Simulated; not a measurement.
Results of a calculation; reference values are marked as such.
Task: Coulomb parameter of the 4d shell of the silver ion Ag2+ in the model configuration [Kr] 4d7 5p2, as a second difference U = [E(n + 1) + E(n - 1) - 2 E(n)] / (1)^2 with all orbitals relaxed. "Bare": the charge of the atom changes with n. "Screened": the 5p shell takes up the change at fixed total charge, which measures U(4d,4d) + U(5p,5p) - 2 U(4d,5p). Code: a radial shooting solver on a logarithmic mesh with Libxc functionals. Model: scalar-relativistic Kohn-Sham, PBE, spin-unpolarised, spherical densities, finite nucleus; Fermi nuclear charge, rms radius 4.5454 fm. Estimate both.

Result: U(bare) = 14.627 eV, U(screened by 5p) = 3.617 eV, against the Slater integral F0(4d,4d) = 20.161 eV with frozen orbitals.

Cost: 5 timed runs behind this took 0.08 to 0.09 s of wall time each (median 0.08 s), on one thread (processor not recorded).
